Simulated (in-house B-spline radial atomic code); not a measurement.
# Fm VIII (Fm7+): [Rn] (5f5/2)3 (5f7/2)4 (an excited or competing configuration)

Method: Dirac-Hartree-Fock, average of the jj configuration, Fermi nucleus of rms radius 5.88517 fm. Calculated with an all-electron radial atomic-structure program (B-spline basis).

Z_r = [3n² - l(l+1)]/(2<r>); Z_e = n√(-2ε); the last column is Slater's effective charge. Values are occupation-weighted means over j. An effective charge above Z reflects the relativistic contraction of the inner shells.

```csv
shell,electrons,ε (eV),<r> (bohr),Z_r,Z_e,Slater
1s,2,-143140,0.01201,124.95,102.57,99.70
2s,2,-27918,0.04946,121.30,90.60,95.85
2p,6,-23082,0.04713,106.09,82.38,95.85
3s,2,-7408.7,0.1293,104.41,70.01,88.75
3p,6,-6054,0.1344,93.01,63.28,88.75
3d,10,-4770.6,0.1248,84.16,56.18,78.85
4s,2,-2108.6,0.279,86.04,49.80,72.25
4p,6,-1654.4,0.301,76.41,44.11,72.25
4d,10,-1172.4,0.314,66.89,37.13,60.85
4f,14,-720.9,0.3045,59.11,29.12,49.45
5s,2,-587.88,0.5691,65.89,32.87,42.35
5p,6,-436.84,0.6363,57.36,28.33,42.35
5d,10,-266.51,0.7347,46.96,22.13,28.85
6s,2,-171.04,1.188,45.47,21.27,16.30
6p,6,-125.36,1.385,38.27,18.21,16.30
5f,7,-118.28,0.9379,33.59,14.74,19.90
```

The least bound orbital is 5f7/2 at -117.2 eV, while the most diffuse is 6p3/2 (<r> = 1.442 bohr against 0.9455 bohr): energy order and size order differ.

For the 1s electron the small component carries 15.5 % of the norm, the zero-frequency Breit interaction raises the level by 687.8 eV, self-energy by 496.5 eV, and vacuum polarisation lowers it by 141.1 eV.

Timing: the run behind this took 1.4 s of wall time on one thread (processor not recorded).
